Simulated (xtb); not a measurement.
BaSi20 (charge 0, multiplicity 1), GFN2-xTB run with xtb. The run did not converge; its last values are not results.

```
xtb start.xyz --ohess tight --gfn 2 --chrg 0 --uhf 0 --iterations 400

# start.xyz
21

Ba     0.023400    -0.025800     0.003100
Si     1.955100     1.953000     1.954500
Si     1.940600     1.955200    -1.967600
Si     1.994000    -1.955800     1.953200
Si     1.958000    -1.964800    -1.969500
Si    -1.958800     1.962400     1.954300
Si    -1.945300     1.955600    -1.958700
Si    -1.939400    -1.952600     1.951700
Si    -1.956700    -1.952700    -1.939600
Si     1.210300    -0.002700     3.176700
Si     1.204100    -0.003200    -3.160100
Si    -1.201200     0.000700     3.173400
Si    -1.235300     0.010000    -3.178500
Si     3.154100     1.212500     0.005900
Si    -3.169300     1.199000    -0.000900
Si     3.170300    -1.196200     0.006400
Si    -3.162900    -1.199100    -0.003200
Si    -0.006300     3.173400     1.214700
Si     0.000800    -3.175900     1.211200
Si    -0.022000     3.174500    -1.206200
Si    -0.013400    -3.167500    -1.220800
```

The last lines of the output:

```
        40        1.9997           -0.5122624             -13.9394
        41        1.9842           -0.5084622             -13.8360 (HOMO)
        42        0.0139           -0.4991582             -13.5828 (LUMO)
        43        0.0021           -0.4973584             -13.5338
        44        0.0000           -0.4908417             -13.3565
        45        0.0000           -0.4879018             -13.2765
        46                         -0.4816379             -13.1060
       ...                                ...                  ...
       189                          6.0098859             163.5373
      -------------------------------------------------------------
                  HL-Gap            0.0093040 Eh            0.2532 eV
             Fermi-level           -0.5038690 Eh          -13.7110 eV


         :::::::::::::::::::::::::::::::::::::::::::::::::::::
         ::                     SUMMARY                     ::
         :::::::::::::::::::::::::::::::::::::::::::::::::::::
         :: total energy             -73.473148548067 Eh    ::
         :: gradient norm              5.330055888385 Eh/a0 ::
         :: HOMO-LUMO gap              0.253174719726 eV    ::
         ::.................................................::
         :: SCC energy               -73.570747491702 Eh    ::
         :: -> isotropic ES          -50.038487168247 Eh    ::
         :: -> anisotropic ES         -2.003139237848 Eh    ::
         :: -> anisotropic XC         -0.581610939948 Eh    ::
         :: -> dispersion             -0.136721366760 Eh    ::
         :: repulsion energy           0.097598943635 Eh    ::
         :: add. restraining           0.000000000000 Eh    ::
         :: total charge              -0.000000000000 e     ::
         :::::::::::::::::::::::::::::::::::::::::::::::::::::

last geometry written to: xtblast.xyz

########################################################################
[ERROR] Program stopped due to fatal error
-7- Geometry optimization failed
-6- xtb_geoopt: Trying to recover from failed geometry optimization
-5- xtb_geoopt: Geometry optimization did not converge
-4- optimizer_ancopt: Could not relax/optimize structure
-3- optimizer_relax: SCF not converged, aborting...
-2- xtb_calculator_singlepoint: Electronic structure method terminated
-1- scf: Self consistent charge iterator did not converge
########################################################################
```
